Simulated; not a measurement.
Reactions of H8N2O2Si2 (`N[SiH2]O[SiH](N)O`).

Isolated molecules relaxed with PBE0-D4/def2-TZVP; ΔE leaves out vibrations. CCSD(T)/CBS adds triple-zeta CCSD(T) − MP2 to the extrapolated MP2 energy (def2 sets, frozen cores). This one scheme is used for every species. DFT in def2-TZVPP. Each species was taken in one conformer, which may not be the lowest.

| reaction | CCSD/CBS(def2) (kcal/mol) | ωB97X-V (kcal/mol) | HF/CBS(def2) (kcal/mol) | CCSD(T)/CBS(def2) (kcal/mol) |
| --- | --- | --- | --- | --- |
| `N[SiH2]O[SiH](N)O` + H₂ → `N[SiH3]` + `N[SiH](O)O` | 26.2 | 26.5 | 23.3 | 27.2 |
| `N[SiH2]O[SiH](N)O` + `N[Si](O)(F)F` → `N[SiH2]O[Si](N)(F)F` + `N[SiH](O)O` | -0.1 | 0.5 | -1.3 | 0.3 |
| `N[SiH2]O[SiH](N)O` + `N[SiH](N)O` → `N[SiH2]N[SiH](N)O` + `N[SiH](O)O` | 12.1 | 11.9 | 15.0 | 11.6 |
| `N[SiH2]O[SiH](N)O` + CH₃OH → `N[SiH2]CO` + `N[SiH](O)O` | 34.2 | 33.2 | 38.1 | 33.7 |
| `N[SiH2]O[SiH](N)O` + `N[SiH2]S` → `N[SiH2]S[SiH2]N` + `N[SiH](O)O` | 12.4 | 12.0 | 16.8 | 11.6 |
| `N[SiH2]O[SiH](N)O` + `N[SiH](N)F` → `N[SiH2]N[SiH](N)F` + `N[SiH](O)O` | 13.8 | 13.8 | 15.9 | 13.5 |

Largest T1 diagnostic: 0.011, for `N[SiH2]O[SiH](N)O`.

Wall-clock times of runs on species here: PBE0-D4/def2-TZVP vibrational analysis (9 runs), 0.15 s to 3.1 min each. They ran on 2 to 4 threads of various AMD EPYC and Arm Neoverse processors (where recorded). Some shared hosts; development build.
